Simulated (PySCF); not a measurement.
**Core levels of cis-OsH2(CO)4 ([H][Os]([H])(<-[C-]#[O+])(<-[C-]#[O+])(<-[C-]#[O+])<-[C-]#[O+], C₄H₂O₄Os)**

Geometry:
```json
{"atom": "Os1", "x (Å)": "0.206", "y (Å)": "0.000", "z (Å)": "0.205"}
{"atom": "H2", "x (Å)": "0.269", "y (Å)": "0.000", "z (Å)": "1.821"}
{"atom": "C3", "x (Å)": "0.265", "y (Å)": "-0.003", "z (Å)": "-1.713"}
{"atom": "O4", "x (Å)": "0.288", "y (Å)": "-0.007", "z (Å)": "-2.852"}
{"atom": "H5", "x (Å)": "1.823", "y (Å)": "-0.004", "z (Å)": "0.247"}
{"atom": "C6", "x (Å)": "-1.711", "y (Å)": "0.006", "z (Å)": "0.292"}
{"atom": "O7", "x (Å)": "-2.849", "y (Å)": "0.006", "z (Å)": "0.335"}
{"atom": "C8", "x (Å)": "0.355", "y (Å)": "1.918", "z (Å)": "0.342"}
{"atom": "O9", "x (Å)": "0.511", "y (Å)": "3.039", "z (Å)": "0.486"}
{"atom": "C10", "x (Å)": "0.345", "y (Å)": "-1.918", "z (Å)": "0.344"}
{"atom": "O11", "x (Å)": "0.499", "y (Å)": "-3.038", "z (Å)": "0.492"}
```

Method: core levels at PBE/pcJ-1 (dyall-v2z on Os), isolated molecule, Gaussian nuclear model, structure from GFN2-xTB; PySCF 2.14 with density-fitted X2C routines. The geometry comes from tight binding, so the shape of the complex may be an artefact.

Spinor energies are not binding energies: they lack relaxation and carry the functional's self-interaction error, while the splittings of deep shells compare well with spectra.

**Question.** List the spinor energies −ε of Os1 between 25 eV and 9 keV with their spin–orbit splittings (2c X2C, spin–orbit coupling included (SNSO)).

**Answer.** 
| shell | −ε (eV) | splitting (eV) |
| --- | --- | --- |
| 3s | 2982.3 |  |
| 3p1/2 | 2738.2 | 332.75 |
| 3p3/2 | 2405.4 |  |
| 3d3/2 | 1997.3 | 71.87 |
| 3d5/2 | 1925.4 |  |
| 4s | 629.0 |  |
| 4p1/2 | 526.6 | 78.26 |
| 4p3/2 | 448.4 |  |
| 4d3/2 | 280.50 | 14.58 |
| 4d5/2 | 265.92 |  |
| 4f5/2 | 53.13 | 2.76 |
| 4f7/2 | 50.38 |  |
| 5s | 91.00 |  |
| 5p1/2 | 59.56 | 12.06 |
| 5p3/2 | 47.50 |  |

**Question.** What binding energies does ΔSCF with one localised hole give?

**Answer.** 
```tsv
atom	line	binding energy (eV)	−ε less binding energy (eV)	partner line (eV)
Os1	4f7/2	58.98	-8.60	4f5/2 61.74
Os1	4d5/2	275.19	-9.28	4d3/2 289.77
```

−ε falls short of the binding energy where the functional's self-interaction lifts the orbital by more than relaxation lowers the ion. The partner line adds the orbital splitting. Absolute values are off by a few eV, shifts between compounds are better.

Timing: the PySCF run behind this (11 atoms in its input) needed 6.9 min (wall time) on one thread of AMD EPYC, with a peak memory of 2.2 GiB. The host was shared with other jobs, which can slow a run.
